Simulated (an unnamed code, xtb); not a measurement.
One start relaxed at several levels (xtb for GFN2-xTB, else the unnamed code in def2-TZVP; the unnamed code runs restricted): ClH6Si3 (charge +1), drawn as [SiH3][SiH+][SiH2]Cl.

```xyz
10

Si    -0.9540     0.1937     0.2342
Si     0.2393    -1.3085     1.3749
Cl     0.8940    -2.8062     0.0671
Si     0.1412     1.4768    -1.2278
H     -2.2726    -0.2746    -0.2172
H     -0.5962    -1.9034     2.4285
H      1.4033    -0.6458     1.9817
H     -0.5562     1.4482    -2.5220
H      1.5085     0.9621    -1.3940
H      0.1928     2.8577    -0.7254
```
Charge +1, spin multiplicity 1.

Bonds are judged by distance (1.2 times the sum of covalent radii, 1.32 for bridging hydrogen, 1.5 where pieces are held stiffly; atoms across a flat four-ring of two O, N, S or halogen bridges, and doubly bridged s-block atoms, are not joined).

```json
[
 {"level": "GFN2-xTB", "first stationary point": "very flat minimum (lowest mode 20 cm⁻¹; its symmetry is not resolved)", "lowering from it (kcal/mol)": "0.0", "final structure": "same bonds", "point group": "C1", "Cl–Si bonds (Å)": "2.005", "Si–Si bonds (Å)": "2.385 to 2.386", "Si–H bonds (Å)": "1.464 to 1.474", "lowest mode (cm⁻¹)": "20", "rough cost (core-s, shared machine)": "-"},
 {"level": "PBE0-D3(BJ)", "first stationary point": "minimum", "lowering from it (kcal/mol)": "0.0", "final structure": "[SiH3][Si@@H]1[SiH2][Cl+]1", "point group": "C1", "Cl–Si bonds (Å)": "2.209 to 2.268", "Si–Si bonds (Å)": "2.275 to 2.353", "Si–H bonds (Å)": "1.473 to 1.480", "lowest mode (cm⁻¹)": "80", "rough cost (core-s, shared machine)": "400"}
]
```

GFN2-xTB: Another start of this set ends 4.15 kcal/mol lower at this level (bonds 1 Cl–Si, 6 H–Si, 2 Si–Si; Cs).
PBE0-D3(BJ): Another start of this set ends 11.0 kcal/mol lower at this level ([SiH2]1[SiH2][Cl+][SiH2]1; C2v).
